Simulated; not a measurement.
Values are calculated unless marked as measured or tabulated.
F3+, configuration [He] 2s2 2p1 3p1 (not the ground configuration). Code: a radial shooting solver on a logarithmic mesh with Libxc functionals. Model: non-relativistic Kohn-Sham, BLYP, spin-unpolarised, spherical densities, point nucleus.

Local quantities along the radius. ELF = 1/(1 + alpha^2) is the electron localisation function; alpha = (tau - tau_W)/tau_unif compares the Pauli kinetic energy density with that of the uniform gas; 4 pi r^2 rho is in e/bohr.

| r (bohr) | ELF | alpha | 4 pi r^2 rho |
|---|---|---|---|
| 0.009901 | 1.000 | 0.001954 | 0.4755 |
| 0.01116 | 1.000 | 0.002017 | 0.5909 |
| 0.01249 | 1.000 | 0.002085 | 0.7218 |
| 0.01408 | 1.000 | 0.002170 | 0.8916 |
| 0.01575 | 1.000 | 0.002263 | 1.082 |
| 0.01761 | 1.000 | 0.002372 | 1.309 |
| 0.01986 | 1.000 | 0.002512 | 1.598 |
| 0.02221 | 1.000 | 0.002668 | 1.916 |
| 0.02504 | 1.000 | 0.002869 | 2.315 |
| 0.02801 | 1.000 | 0.003099 | 2.745 |
| 0.03158 | 1.000 | 0.003402 | 3.273 |
| 0.03533 | 1.000 | 0.003753 | 3.828 |
| 0.03983 | 1.000 | 0.004229 | 4.487 |
| 0.04455 | 1.000 | 0.004797 | 5.158 |
| 0.04983 | 1.000 | 0.005529 | 5.869 |
| 0.05618 | 1.000 | 0.006569 | 6.658 |
| 0.06284 | 1.000 | 0.007879 | 7.393 |
| 0.07085 | 1.000 | 0.009823 | 8.144 |
| 0.07925 | 1.000 | 0.01239 | 8.771 |
| 0.08936 | 1.000 | 0.01642 | 9.314 |
| 0.09995 | 1.000 | 0.02208 | 9.653 |
| 0.1127 | 0.999 | 0.03154 | 9.791 |
| 0.126 | 0.998 | 0.04583 | 9.677 |
| 0.141 | 0.995 | 0.06948 | 9.312 |
| 0.159 | 0.987 | 0.1141 | 8.652 |
| 0.1778 | 0.965 | 0.1902 | 7.822 |
| 0.2005 | 0.894 | 0.3448 | 6.775 |
| 0.2242 | 0.721 | 0.6215 | 5.744 |
| 0.2528 | 0.420 | 1.175 | 4.697 |
| 0.2828 | 0.196 | 2.026 | 3.877 |
| 0.3188 | 0.093 | 3.115 | 3.256 |
| 0.3566 | 0.070 | 3.634 | 2.958 |
| 0.3989 | 0.091 | 3.168 | 2.927 |
| 0.4497 | 0.185 | 2.096 | 3.125 |
| 0.503 | 0.385 | 1.264 | 3.425 |
| 0.5672 | 0.642 | 0.7476 | 3.733 |
| 0.6344 | 0.794 | 0.5087 | 3.890 |
| 0.7153 | 0.865 | 0.3952 | 3.830 |
| 0.8 | 0.881 | 0.3682 | 3.537 |
| 0.902 | 0.852 | 0.4161 | 3.011 |
| 1.009 | 0.749 | 0.5786 | 2.411 |
| 1.128 | 0.503 | 0.9946 | 1.809 |
| 1.272 | 0.191 | 2.060 | 1.265 |
| 1.423 | 0.062 | 3.884 | 0.9059 |
| 1.605 | 0.031 | 5.631 | 0.6857 |
| 1.795 | 0.035 | 5.261 | 0.5958 |
| 2.024 | 0.071 | 3.618 | 0.5602 |
| 2.263 | 0.137 | 2.510 | 0.5298 |
| 2.552 | 0.199 | 2.004 | 0.4657 |
| 2.854 | 0.211 | 1.936 | 0.3736 |
| 3.193 | 0.178 | 2.147 | 0.2673 |
| 3.6 | 0.119 | 2.718 | 0.1620 |
| 4.026 | 0.066 | 3.777 | 0.08771 |
| 4.54 | 0.026 | 6.065 | 0.03813 |
| 5.078 | 0.009 | 10.67 | 0.01460 |
| 5.725 | 0.002 | 22.56 | 0.004210 |
| 6.404 | 0.000 | 52.52 | 0.001060 |
| 7.22 | 0.000 | 154.4 | 0.0001865 |

On this mesh the ELF has minima near r = 0.36, 1.6 bohr, which separate the shells, and maxima near 0.80 (0.88), 2.9 (0.21).

Run time: the run behind this took 0.08 s of wall time on one thread (processor not recorded).
